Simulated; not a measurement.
Results of a calculation; reference values are marked as such.
Au2+, 77 electrons, occupied as [Xe] 4f14 5d9.

Level of theory: Dirac Kohn-Sham, PBE, spin-unpolarised, spherical densities, point nucleus; open shells fill j = l - 1/2 first (a radial shooting solver on a logarithmic mesh with Libxc functionals).

Energy parts (hartree):
| part | energy |
|---|---|
| total | -19046.9950 |
| kinetic | 21891.3543 |
| electron-nucleus | -47925.9379 |
| Hartree | 7352.4463 |
| exchange-correlation | -364.8577 |

Orbitals (lengths in bohr, moments of r in powers of bohr; <r^-3> diverges for s and p1/2; r(max) is where P^2 peaks; r(90%) holds 90 % of the orbital's charge):
orbital  occ.  eigenvalue (hartree)   <1/r>   r(max)  <r^-3>  r(90%)  small-component weight
1s1/2       2             -2964.866   95.84  0.01041       -  0.0308                9.01e-02
2s1/2       2             -523.3357   23.55  0.06037       -   0.110                2.06e-02
2p1/2       2             -501.7961   23.49  0.04446       -  0.0967                2.07e-02
2p3/2       4             -434.3275   19.14  0.05184   20510   0.108                1.84e-02
3s1/2       2             -124.1118   8.641   0.1699       -   0.270                6.89e-03
3p1/2       2             -114.4462   8.550   0.1586       -   0.261                6.83e-03
3p3/2       4             -99.55749   7.416   0.1736    4768   0.283                6.17e-03
3d3/2       4             -83.54677   7.314   0.1352   832.6   0.256                6.05e-03
3d5/2       6             -80.34761   7.055   0.1393   690.6   0.263                5.87e-03
4s1/2       2             -27.55805   3.655   0.3831       -   0.584                2.33e-03
4p1/2       2             -23.43821   3.544   0.3814       -   0.595                2.24e-03
4p3/2       4             -19.86794   3.151   0.4122    1147   0.643                1.98e-03
4d3/2       4             -13.13752   2.947   0.4052   179.5   0.675                1.78e-03
4d5/2       6             -12.47277   2.857   0.4147   145.5   0.691                1.71e-03
5s1/2       2              -4.76319   1.479   0.8489       -    1.33                5.86e-04
4f5/2       6              -3.84339   2.481   0.3733   30.27   0.796                1.34e-03
4f7/2       8              -3.70332   2.445   0.3779   28.75   0.807                1.31e-03
5p1/2       2              -3.42759   1.351   0.8972       -    1.45                5.01e-04
5p3/2       4              -2.81895   1.207   0.9771   191.7    1.60                4.23e-04
5d3/2       4              -1.04016  0.8939    1.181   17.46    2.25                2.40e-04
5d5/2       5              -0.97759  0.8597    1.218   13.67    2.34                2.23e-04

The highest occupied level is 5d5/2 at -26.602 eV. For comparison, the ionisation energy in NIST's Atomic Spectra Database is 30 eV (theoretical). In exact Kohn-Sham theory the highest level is minus the ionisation energy, but local and semilocal functionals leave it too shallow, through self-interaction and a potential that decays too fast; potentials with the right tail come closer.

Beside tabulated values, note that spin-unpolarised runs miss the spin-polarisation part of the exchange energy of open shells.

Cost: the calculation behind this took 0.24 s of wall time on one thread (processor not recorded).
